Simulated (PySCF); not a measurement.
**Spin-rotation constants: SMILES C(/CCC)=C(\C)C(=O)O, C7H12O2**

Molfile (atoms numbered from 1):
```
C7H12O2
     RDKit          3D

 21 20  0  0  0  0  0  0  0  0999 V2000
    3.1328    0.4902    0.0841 C   0  0  0  0  0  0  0  0  0  0  0  0
    1.8533   -0.2832   -0.2030 C   0  0  0  0  0  0  0  0  0  0  0  0
    0.7287    0.1100    0.7646 C   0  0  0  0  0  0  0  0  0  0  0  0
   -0.4902   -0.7046    0.4958 C   0  0  0  0  0  0  0  0  0  0  0  0
   -1.6112   -0.3522   -0.1370 C   0  0  0  0  0  0  0  0  0  0  0  0
   -2.7677   -1.2969   -0.2942 C   0  0  0  0  0  0  0  0  0  0  0  0
   -1.8861    0.9923   -0.6945 C   0  0  0  0  0  0  0  0  0  0  0  0
   -2.9911    1.4663   -0.8018 O   0  0  0  0  0  0  0  0  0  0  0  0
   -0.7993    1.6612   -1.1170 O   0  0  0  0  0  0  0  0  0  0  0  0
    3.4828    0.2923    1.0951 H   0  0  0  0  0  0  0  0  0  0  0  0
    2.9606    1.5592   -0.0162 H   0  0  0  0  0  0  0  0  0  0  0  0
    3.9162    0.2019   -0.6129 H   0  0  0  0  0  0  0  0  0  0  0  0
    2.0455   -1.3549   -0.1153 H   0  0  0  0  0  0  0  0  0  0  0  0
    1.5226   -0.0814   -1.2230 H   0  0  0  0  0  0  0  0  0  0  0  0
    1.0625   -0.0824    1.7879 H   0  0  0  0  0  0  0  0  0  0  0  0
    0.5248    1.1738    0.6586 H   0  0  0  0  0  0  0  0  0  0  0  0
   -0.4332   -1.7229    0.8634 H   0  0  0  0  0  0  0  0  0  0  0  0
   -2.9142   -1.5397   -1.3463 H   0  0  0  0  0  0  0  0  0  0  0  0
   -2.5983   -2.2147    0.2612 H   0  0  0  0  0  0  0  0  0  0  0  0
   -3.6773   -0.8172    0.0612 H   0  0  0  0  0  0  0  0  0  0  0  0
   -1.0699    2.5198   -1.4800 H   0  0  0  0  0  0  0  0  0  0  0  0
  1  2  1  0
  2  3  1  0
  3  4  1  0
  4  5  2  0
  5  6  1  0
  5  7  1  0
  7  8  2  0
  7  9  1  0
  1 10  1  0
  1 11  1  0
  1 12  1  0
  2 13  1  0
  2 14  1  0
  3 15  1  0
  3 16  1  0
  4 17  1  0
  6 18  1  0
  6 19  1  0
  6 20  1  0
  9 21  1  0
M  END
```

Computed with GIAO CAM-B3LYP/pcSseg-1 magnetisability, rotational g tensor and spin-rotation constants, non-relativistic, gas phase (PySCF 2.14.0). Geometry: GFN2-xTB.

Problem. Give the nuclear spin-rotation constants along the inertial axes (H = +C I·J) beside the isotropic shieldings.

Solution. Rotational constants 2.8760, 0.9019, 0.7318 GHz. A star marks the isotopologue with that one atom substituted, in its own axes.
```csv
atom,isotope,Caa (kHz),Cbb (kHz),Ccc (kHz),mean (kHz),σ (ppm)
H10,1H,-0.229,-0.078,-0.027,-0.111,30.9
H11,1H,-0.300,0.005,-0.074,-0.123,30.7
H12,1H,-0.166,-0.100,-0.020,-0.096,30.5
H13,1H,-0.287,0.005,-0.073,-0.118,30.4
H14,1H,-0.226,-0.074,-0.021,-0.107,30.3
H15,1H,-0.212,-0.080,-0.020,-0.104,30.0
H16,1H,-0.258,0.020,-0.071,-0.103,28.7
H17,1H,-0.287,0.096,-0.084,-0.092,25.2
H18,1H,-0.291,-0.094,0.013,-0.124,29.9
H19,1H,-0.297,0.025,-0.087,-0.120,30.2
H20,1H,-0.021,-0.090,-0.047,-0.053,29.1
H21,1H,-0.242,0.053,-0.101,-0.096,25.5
C1,13C*,0.385,0.132,0.107,0.208,168.0
C2,13C*,0.445,0.153,0.113,0.237,157.1
C3,13C*,0.507,0.169,0.119,0.265,146.9
C4,13C*,0.975,0.480,0.140,0.531,29.7
C5,13C*,0.920,0.428,0.131,0.493,49.1
C6,13C*,0.419,0.131,0.123,0.225,160.9
C7,13C*,1.038,0.470,0.198,0.569,7.6
O8,17O*,-1.707,-0.470,-0.088,-0.755,-106.4
O9,17O*,-0.656,-0.214,-0.148,-0.339,125.0
```
For the geometry as given, no vibrational averaging.

The PySCF run behind this (21 atoms in its input) took 62 s on one thread of Arm Neoverse V2, with a peak memory of 1.1 GiB. The host was shared with other jobs, which can slow a run.
